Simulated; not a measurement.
`B/C=C(/C)F` + `N=CO` → `BN=CO` + `C=C(C)F` at 298.15 K and 1 bar (ligand exchange at a B–C bond).

Isolated molecules relaxed with PBE0-D4/def2-TZVP; ΔE leaves out vibrations. CCSD(T)/CBS is the MP2 limit (def2-TZVPP, def2-QZVPP) plus CCSD(T) − MP2 in def2-TZVPP, frozen cores. This one scheme is used for every species. Each species was taken in one conformer, which may not be the lowest.

```tsv
species	CCSD(T)/CBS energy (Eh)	H − E (kJ/mol)	S (J/(mol·K))
`B/C=C(/C)F`	-242.31971	238.2	315.2
`N=CO`	-169.71775	133.0	250.2
`BN=CO`	-195.12883	166.1	287.1
`C=C(C)F`	-216.93493	204.2	283.2
```

H − E and S are ideal-gas, rigid-rotor, harmonic terms from PBE0-D4/def2-TZVP, for one conformer and one mirror image of each species. 1 Eh = 2625.50 kJ/mol, R = 8.31446 J/(mol·K).

Q: By hand: ΔE, ΔH, ΔS and ΔG.

A: ΔE = (-195.12883) + (-216.93493) − (-242.31971) − (-169.71775) = -0.02630 Eh = -69.1 kJ/mol. Δ(H − E) = 166.1 + 204.2 − 238.2 − 133.0 = -0.9, so ΔH = -70.0 kJ/mol. ΔS = 287.1 + 283.2 − 315.2 − 250.2 = 4.9 J/(mol·K). ΔG = -70.0 − 298.15 × (4.9)/1000 = -71.5 kJ/mol.

Q: By hand: the equilibrium constant, and the temperature at which ΔG would vanish if ΔH and ΔS stayed fixed.

A: log₁₀ K = −ΔG/(RT ln 10) = 12.5. ΔH and −TΔS have one sign here, so there is no such temperature. One of them is within its doubt of zero, so this could turn.

The number of gas molecules stays the same, so ΔS is small and ΔH decides. A doubt of 5 kJ/mol in ΔE shifts log₁₀ K by 0.9 here. Other conformers and mirror images would add mixing entropy, several J/(mol·K) or more a flexible species. These are equilibria of isolated gas molecules and say nothing of rates. Largest T1 diagnostic: 0.015 (customary marks: 0.02 for closed shells, 0.045 for open ones).

Wall-clock times of runs on species here (6 to 11 atoms): PBE0-D4/def2-TZVPP single point (4 runs), 0.85 to 3.5 s each on 2 to 4 threads; MP2/def2-QZVPP single point (3 runs), 9.5 to 29 s each on 2 to 4 threads; CCSD(T)/def2-TZVPP single point (4 runs), 8 s to 2.9 min each on 2 to 4 threads; CCSD(T)/def2-QZVPP single point, 9.2 min on 2 threads. They ran on various Arm Neoverse processors. The hosts were shared, so the times are rough. The program was a development build.
